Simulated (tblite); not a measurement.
C5H5BF2S2.
Geometry (GFN2-xTB, Å), atoms numbered from 1 in this order:
```xyz
15
C5H5BF2S2 angstrom
C     -2.9851    0.9025    0.3781
S     -2.4795   -0.6866   -0.3358
C     -0.7485   -0.5720   -0.2248
C      0.1322   -1.5460   -0.6329
C      1.4625   -1.1817   -0.4229
C      1.6315    0.0657    0.1435
B      2.9409    0.7576    0.5008
F      4.1147    0.1770    0.2969
F      3.0187    1.9680    1.0321
S      0.0749    0.8049    0.4219
H     -4.0699    0.9193    0.3522
H     -2.6301    0.9686    1.4024
H     -2.5807    1.7137   -0.2201
H     -0.1877   -2.4773   -1.0621
H      2.3016   -1.8057   -0.6739
```

Level: GFN2-xTB in tblite, geometry and Hessian alike; calculated harmonic values, unscaled, isolated species. Against measured fundamentals such values can be off by several per cent, at times by over 20. One conformer, not necessarily the lowest.

Harmonic wavenumbers (cm⁻¹): 49.8, 74.0, 75.8, 85.4, 171.0, 172.8, 232.5, 271.7, 298.4, 382.3, 418.3, 435.1, 519.2, 560.8, 571.5, 670.5, 719.7, 733.9, 801.8, 852.9, 935.8, 943.3, 957.5, 1000.2, 1098.6, 1163.6, 1245.0, 1270.7, 1317.2, 1344.5, 1412.8, 1434.4, 1437.1, 1506.6, 3032.8, 3037.9, 3062.9, 3131.9, 3148.0.

A = 2577, B = 507.5, C = 425.1 MHz; mass 177.989 u (most abundant isotopes); point group Cs, symmetry number 1.

Q: Zero-point energy?

A: ½Σν̃ = 20289 cm⁻¹ = 242.71 kJ/mol.

Q: Entropy at 400 K, 1 bar (ideal gas, RRHO, classical rotation)?

A: Translation 179.59, rotation 132.27, vibration 180.40: S = 492.3 J/(mol K).

Q: And Cp and H(400 K) − H(0)?

A: Cp = 198.17 J/(mol K), of which vibrations give 164.92 (their classical limit is 39 R = 324.3); H(400 K) − H(0) = 49.44 kJ/mol without the zero-point energy, 36.14 from vibrations.

Q: What must be added to the electronic energy to get the Gibbs energy at 400 K and 1 bar?

A: ZPE + [H(400 K) − H(0)] − T·S = 242.71 + 49.44 − 196.90 = 95.25 kJ/mol.

Q: How do the functions run with temperature in this model?

A: 
```tsv
T (K)	S (J/(mol K))	Cp (J/(mol K))	H − H(0) (kJ/mol)	G − H(0) (kJ/mol)	ln q(vib)
100	308.9	85.3	5.89	-25.00	2.10
200	381.1	127.2	16.55	-59.67	5.15
300	440.0	165.3	31.21	-100.80	8.06
500	539.4	224.4	70.62	-199.09	13.49
800	657.0	274.0	146.24	-379.34	20.75
1000	720.4	293.6	203.12	-517.24	25.04
```

q(vib) and H(0) count from the zero-point level.

Q: Blend soft modes into free rotors: weight 1/[1 + (100 cm⁻¹/ν̃)⁴] for the oscillator and the rest for a rotor with moment μB/(μ + B), μ = h/(8π²ν), B = 10⁻⁴⁴ kg m². What vibrational entropy results?

A: 163.68 J/(mol K) in place of 180.40, which changes −T·S at 400 K by +6.69 kJ/mol.

Hindered rotation and anharmonicity are outside this model. Other conformers, if any are populated, would add a mixing term that is left out.

Hardware: one thread of an Arm Neoverse N1, on a shared host. Cost: 1.1 s. This covers the Hessian and the dipole derivatives.
